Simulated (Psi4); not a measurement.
C3H7O (SMILES CC(C)=[OH+]), charge +1, singlet, geometry from GFN2-xTB. Base run: Psi4 1.11 with PBE0/3-21G.

The Psi4 input:
```
memory 2 GB

molecule mol {
1 1
  O    -0.121965   -0.119431    1.327998
  C    -0.007982   -0.010990    0.068806
  C     0.073735    1.283612   -0.602300
  C     0.048491   -1.253400   -0.695854
  H    -0.322808    2.104262   -0.004943
  H     0.332738   -2.096634   -0.068232
  H    -0.402342    1.262464   -1.581957
  H     1.130510    1.502235   -0.797786
  H     0.692597   -1.168454   -1.569355
  H    -0.955880   -1.466878   -1.079958
  H    -0.184562    0.703124    1.854335
}

set basis 3-21g
set reference rks

energy('pbe0')
print_variables()
```

Each row names what was changed in the base input (with any setting that the change needs).

```
change                                    E (Eh)  core-seconds (rough)
------------------------------------  ----------  --------------------
base                                  -192.18630                     8
functional = tpssh                    -192.42198                    20
functional = hf (with energy('scf'))  -191.21414                     2
functional = hse06                    -192.20330                    20
functional = pbe                      -192.16771                     9
functional = svwn                     -191.38544                     4
functional = b3lyp                    -192.41489                     6
functional = pw6b95                   -192.63763                    10
functional = m06-l                    -192.40390                    10
functional = b3lyp5                   -192.29705                     6
functional = cam-b3lyp                -192.30925                     9
functional = blyp                     -192.32913                     5
functional = wb97x-v                  -192.34401                   200
```

Absolute energies of different levels of theory aren't comparable as measures of quality.
